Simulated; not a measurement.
Program: an electronic-structure code.

input.yaml

```yaml
crystal:
  periodic: [false, false, false]
  atoms:
    - { symbol: B, position_ang: [-1.483413, -0.58516, -0.385339] }
    - { symbol: C, position_ang: [-0.052674, -0.158455, 0.05269] }
    - { symbol: C, position_ang: [0.66681, -1.034939, 0.815961] }
    - { symbol: Al, position_ang: [0.813382, 1.535391, -0.404649] }
    - { symbol: F, position_ang: [0.001842, 2.681574, -1.327923] }
    - { symbol: H, position_ang: [-2.194587, 0.139881, -1.057929] }
    - { symbol: H, position_ang: [-1.909607, -1.680328, -0.048671] }
    - { symbol: H, position_ang: [1.693896, -0.829549, 1.181282] }
    - { symbol: H, position_ang: [0.251389, -2.018314, 1.116625] }
    - { symbol: H, position_ang: [2.29596, 1.898799, 0.060754] }
basis:
  gaussian: { orbitals: def2-SVP }
hamiltonian:
  xc: pbe
  dispersion: d4
neb:
  order_check: false
  images: 0
  f_tol: 0.05
  max_iterations: 8
  climbing: false
  final_atoms:
    - { symbol: B, position_ang: [-1.45016663, -1.59162652, 0.17762759] }
    - { symbol: C, position_ang: [-0.23144474, -0.64650092, 0.37149986] }
    - { symbol: C, position_ang: [-0.01000985, 0.44078432, -0.43268052] }
    - { symbol: Al, position_ang: [1.53751534, 1.60664633, -0.13589946] }
    - { symbol: F, position_ang: [1.76715099, 2.94896357, -1.12065025] }
    - { symbol: H, position_ang: [-1.64584168, -2.54165761, 0.91315077] }
    - { symbol: H, position_ang: [-2.2272209, -1.36723815, -0.73431039] }
    - { symbol: H, position_ang: [-0.74906879, 0.61168203, -1.24150298] }
    - { symbol: H, position_ang: [0.49306994, -0.84236244, 1.18956124] }
    - { symbol: H, position_ang: [2.59901431, 1.33020938, 1.01600515] }
  initial_path:
    images:
      - { positions_ang: [[-1.483413, -0.58516, -0.385339], [-0.052674, -0.158455, 0.05269], [0.66681, -1.034939, 0.815961], [0.813382, 1.535391, -0.404649], [0.001842, 2.681574, -1.327923], [-2.194587, 0.139881, -1.057929], [-1.909607, -1.680328, -0.048671], [1.693896, -0.829549, 1.181282], [0.251389, -2.018314, 1.116625], [2.29596, 1.898799, 0.060754]] }
      - { positions_ang: [[-1.37846378, -0.69565615, -0.37667106], [0.03849808, -0.2922694, 0.05808653], [0.76737321, -1.18062852, 0.72513014], [0.84484228, 1.48789619, -0.36285536], [-0.16562511, 2.65819141, -1.24485214], [-2.09357979, 0.12062201, -0.97561341], [-1.83797941, -1.74251577, -0.11953971], [1.83245481, -0.93575342, 1.05205914], [-0.20771185, -1.33124042, 1.14608032], [2.28318957, 1.86025407, 0.10097656]] }
      - { positions_ang: [[-1.36738166, -1.03114499, -0.18901553], [-0.02109217, -0.45495138, 0.16435648], [0.54176659, -0.68872075, 0.3089163], [1.08622006, 1.51164796, -0.27327218], [0.42281122, 2.74732127, -1.17576123], [-1.91066468, -0.77322419, -0.31858683], [-1.94385071, -1.63815248, -0.34808618], [1.01813322, -0.45534307, 0.24446414], [-0.12715153, -0.93925656, 1.1703924], [2.38420767, 1.67072419, 0.41939361]] }
      - { positions_ang: [[-1.45016663, -1.59162652, 0.17762759], [-0.23144474, -0.64650092, 0.37149986], [-0.01000985, 0.44078432, -0.43268052], [1.53751534, 1.60664633, -0.13589946], [1.76715099, 2.94896357, -1.12065025], [-1.64584168, -2.54165761, 0.91315077], [-2.2272209, -1.36723815, -0.73431039], [-0.74906879, 0.61168203, -1.24150298], [0.49306994, -0.84236244, 1.18956124], [2.59901431, 1.33020938, 1.01600515]] }
```

Launched with:

```bash
$ dft run input.yaml --threads 2 --pin off --max-ram 3072MiB --backend cpu --events-out ev --progress --plain --runs-dir out
```

Task: What happens when this is run?

Result: The input was rejected before any iteration.

```
Error: 2 input errors — fix all and re-run
  1. invalid value for `neb.images`: must be ≥ 1; got 0
  2. invalid value for `neb.initial_path`: its number of entries is 4 where neb.images is 0 — a listed band holds both endpoints and every movable image in path order, neb.images + 2 = 2 entries, and is never re-spaced: set neb.images to 2, or list 2 entries
```

The PBE-D4/def2-SVP path search behind this (10 atoms in its input) lasted 0.03 s of wall time on 2 threads of Intel Xeon Platinum 8488C (Sapphire Rapids). The host was shared, so the time is rough. The program was a development build.
